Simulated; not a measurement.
`C[SiH2][Al]1[CH2][SiH2]1` + `CCS` → `CCS[SiH2]C` + `[CH2]1[AlH][SiH2]1`  (cleavage of the Si–Al bond)

Isolated molecules relaxed with PBE0-D4/def2-TZVP; ΔE leaves out vibrations. CBS: MP2 limit from def2 TZ/QZ plus the TZ coupled-cluster correction, frozen cores. DFT in def2-TZVPP. B3LYP here is the variant with VWN-RPA as its local correlation; programs differ in this. One conformer a species, not always the lowest.

| level | ΔE (kJ/mol) | difference from CCSD(T)/CBS |
| --- | --- | --- |
| PBE-D4 | -35.2 | 11.7 |
| PBE0-D4 | -39.2 | 7.7 |
| B3LYP-D4 | -46.1 | 0.8 |
| ωB97M-V | -52.1 | -5.2 |
| B2PLYP | -44.1 | 2.8 |
| r2SCAN | -42.5 | 4.4 |
| PBE0 | -35.0 | 11.9 |
| B3LYP | -38.1 | 8.8 |
| MP2/def2-TZVPP | -53.1 | -6.2 |
| SCS-MP2/def2-TZVPP | -50.5 | -3.6 |
| CCSD/def2-TZVPP | -42.1 | 4.8 |
| CCSD(T)/def2-TZVPP | -42.1 | 4.8 |
| HF/def2-QZVPP | -48.9 | -2.0 |
| MP2/def2-QZVPP | -56.1 | -9.2 |
| SCS-MP2/def2-QZVPP | -53.4 | -6.5 |
| CCSD/CBS(def2) | -47.0 | -0.1 |
| CCSD(T)/CBS | -46.9 | 0 |

Largest T1 diagnostic among the species: 0.013.

The D4 term adds −8.0 kJ/mol with B3LYP and −4.2 kJ/mol with PBE0; it sums over pairs of atoms, weighted by their polarisabilities, and B3LYP, whose exchange is more repulsive, gets the larger term. From PBE to PBE0 (25 % exact exchange), in def2-TZVPP and without D4, ΔE moves by −4.8 kJ/mol.

CCSD(T)/CBS has its own doubt, a few kJ/mol and more with outer-core shells, so smaller differences from it don't rank the levels.

Wall-clock times of runs on species here (8 to 15 atoms): PBE0-D4/def2-TZVPP single point (4 runs), 1.6 to 7 s each on 2 to 4 threads, plus one NVIDIA H100 GPU for one of the runs; PBE0-D4/def2-TZVP vibrational analysis (2 runs), 50 to 74 s each on 2 to 4 threads. They ran on various AMD EPYC, Arm Neoverse and Intel Xeon processors. The hosts and some GPUs were shared, so the times are rough. The program was a development build.
